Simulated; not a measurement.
Ra I, 88 electrons, occupied as [Rn] 7s2. Method: Dirac Kohn-Sham, BLYP, spin-unpolarised, spherical densities, finite nucleus; Fermi nuclear charge, rms radius 5.7211 fm; computed with a radial shooting solver on a logarithmic mesh with Libxc functionals.

Normalised radial functions P(r) = r R(r) (large component), r in bohr:

| r | 6s1/2 | 6p1/2 | 7s1/2 |
|---|---|---|---|
| 0.003027 | 0.0990 | 0.0227 | 0.0315 |
| 0.004236 | 0.1105 | 0.0327 | 0.0351 |
| 0.005927 | 0.1141 | 0.0473 | 0.0363 |
| 0.008228 | 0.1035 | 0.0671 | 0.0329 |
| 0.01151 | 0.0699 | 0.0936 | 0.0222 |
| 0.01611 | 0.0077 | 0.1233 | 0.0024 |
| 0.02255 | -0.0772 | 0.1466 | -0.0245 |
| 0.03155 | -0.1544 | 0.1429 | -0.0491 |
| 0.04415 | -0.1650 | 0.0847 | -0.0524 |
| 0.06129 | -0.0571 | -0.0353 | -0.0181 |
| 0.08576 | 0.1427 | -0.1727 | 0.0454 |
| 0.12 | 0.2428 | -0.1919 | 0.0770 |
| 0.1679 | 0.0407 | 0.0082 | 0.0125 |
| 0.235 | -0.2951 | 0.2654 | -0.0940 |
| 0.3262 | -0.2413 | 0.2062 | -0.0749 |
| 0.4565 | 0.2746 | -0.2156 | 0.0899 |
| 0.6388 | 0.4853 | -0.4414 | 0.1479 |
| 0.8939 | -0.0957 | -0.0332 | -0.0511 |
| 1.251 | -0.8018 | 0.6160 | -0.2467 |
| 1.736 | -0.8774 | 0.8491 | -0.1377 |
| 2.43 | -0.4787 | 0.5981 | 0.2133 |
| 3.4 | -0.1384 | 0.2443 | 0.4882 |
| 4.758 | -0.0195 | 0.0559 | 0.4968 |
| 6.658 | -0.0011 | 0.0062 | 0.3064 |
| 9.242 | 0.0000 | 0.0003 | 0.1159 |
| 12.93 | 0.0000 | 0.0000 | 0.0234 |
| 18.1 | 0.0000 | 0.0000 | 0.0022 |

6s1/2: eigenvalue -34.466 eV, 5 radial nodes at r = 0.0167, 0.0679, 0.175, 0.387, 0.859 bohr, <r> = 1.68 bohr, 90 % of the charge inside 2.40 bohr. 6p1/2: eigenvalue -20.484 eV, 4 radial nodes at r = 0.0564, 0.166, 0.391, 0.909 bohr, <r> = 1.92 bohr, 90 % of the charge inside 2.78 bohr. 7s1/2: eigenvalue -3.131 eV, 6 radial nodes at r = 0.0167, 0.0679, 0.174, 0.385, 0.837, 2.00 bohr, <r> = 4.74 bohr, 90 % of the charge inside 6.97 bohr.

Cost: the calculation behind this took 0.18 s (wall time) on one thread (processor not recorded).
